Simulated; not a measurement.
Results of a calculation; reference values are marked as such.
Task: Coulomb parameter of the 6d shell of the seaborgium ion Sg+ in the model configuration [Rn] 5f14 6d4 7s1, as a second difference U = [E(n + 1) + E(n - 1) - 2 E(n)] / (1)^2 with all orbitals relaxed. "Bare": the charge of the atom changes with n. "Screened": the 7s shell takes up the change at fixed total charge, which measures U(6d,6d) + U(7s,7s) - 2 U(6d,7s). Level of theory: scalar-relativistic Kohn-Sham, BLYP, spin-unpolarised, spherical densities, finite nucleus; Fermi nuclear charge, rms radius 5.97 fm (estimated from 0.836 A^(1/3) + 0.57 fm) (a radial shooting solver on a logarithmic mesh with Libxc functionals). Estimate both.

Result: U(bare) = 8.556 eV, U(screened by 7s) = 0.325 eV, against the Slater integral F0(6d,6d) = 11.133 eV with frozen orbitals.

Timing: 5 timed runs behind this needed 0.18 to 0.19 s of wall time each (median 0.19 s), on one thread (processor not recorded).
